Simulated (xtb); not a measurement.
C5H6O, SMILES C#CCC(C)=O. All values are semi-empirical tight-binding results from xtb (GFN2-xTB unless named), good for trends rather than for accurate numbers. Geometry: GFN2-xTB. The values are those of a single conformer.

The orbital gap is 3.92 eV and the dipole moment is 2.87 D. The zero-point energy is 57.3 kcal/mol and the G − E(el) at 298.15 K (modified RRHO) is 37.9 kcal/mol. The static polarisability (D4 model) is 59.4 bohr³, the solvation energy, GFN2-xTB/ALPB(water) is -3.6 kcal/mol and the solvation energy, GFN2-xTB/ALPB(thf) is -7.6 kcal/mol.

Computed IR lines (harmonic; lines under 4 % of the strongest left out, lines within 3 cm⁻¹ merged):
ν (cm⁻¹): 643 (w), 661 (w), 989 (w), 1183 (s), 1369 (w), 1446 (w), 1779 (vs), 2295 (w) (against the strongest line: vs over 80 %, s over 45 %, m over 15 %, w over 4 %, vw less)
